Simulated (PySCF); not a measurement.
Finite-field polarisability of Sn⁻ (tin, charge -1)

[Kr] 4d10 5s2 5p3, high-spin 4S determinant. All numbers are calculated (PySCF 2.14, a scalar-relativistic core potential, in def2-QZVPPD with the def2 core potential (28 electrons)). Frozen: 4s2 4p6 4d10. Energy changes in a uniform field (μhartree):

```csv
axis,F (au),HF,MP2,CCSD,CCSD(T)
x,0.0011,-93.803,-91.078,-92.514,-92.825
x,0.0022,-375.617,-364.602,-370.377,-371.612
```

Derive α along x at CCSD(T) from the two fields.

With ΔE = −αF²/2 − γF⁴/24, α = −(16 ΔE(F) − ΔE(2F))/(6F²) = 153.4 bohr³.

And the mean polarisability at each level?

HF 155.0, MP2 150.5, CCSD 152.9, CCSD(T) 153.4 bohr³.

The polarisability of an anion needs two sets of diffuse s and p functions; this basis lacks them, so these values show the method and not the converged property.
